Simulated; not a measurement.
Input (RPA@PBE/cc-pVQZ):

Input:
```yaml
crystal:
  periodic: [false, false, false]
  atoms:
    - {symbol: C, position_ang: [0.02862427, 0.77403521, -0.04928916]}
    - {symbol: C, position_ang: [-0.73380022, -0.43145510, 0.23926106]}
    - {symbol: C, position_ang: [0.68523912, -0.35673882, -0.07459244]}
    - {symbol: H, position_ang: [0.04451260, 1.84469036, -0.15404392]}
    - {symbol: H, position_ang: [-1.54549687, -0.89019712, -0.32345270]}
    - {symbol: H, position_ang: [1.62060524, -0.86954100, -0.21478018]}
basis:
  gaussian:
    orbitals: cc-pVQZ
hamiltonian:
  xc: pbe
magnetization: {spin_polarized: true, initial_magnetization: 1}
correlation: {method: rpa, electrons: outside_noble_gas}
```

Output:

```
Functional definition: PBE
integrals: 0.68 GiB planned
1482 factors; integrals over basis functions are off by at most 9.0e-4 eV
mean field: 1.47 GiB planned
mean field evaluation 1: about -3144.1915 eV, gradient 4.1e1 eV
mean field evaluation 2: about -3144.1893 eV, gradient 4.1e1 eV
mean field evaluation 4: about -3152.2556 eV, gradient 4.3e0 eV
mean field evaluation 8: about -3152.3553 eV, gradient 1.6e-1 eV
mean field evaluation 16: about -3152.3554 eV, gradient 3.2e-5 eV
mean field evaluation 32: about -3150.1754 eV, gradient 3.9e0 eV
mean field -3152.35544201 eV, -115.8469257506 hartree, gradient 1.2e-6 eV, S^2 0.752687; 2 other end points of the search recorded, 0 dependent functions left out
3 core orbitals not correlated
reference -3135.18145684 eV, -115.2157934365 hartree; 8, 7 occupied and 244, 245 virtual orbitals, 1482 factors
Total energy: -3156.90288919 eV, -116.0140413521 hartree
```
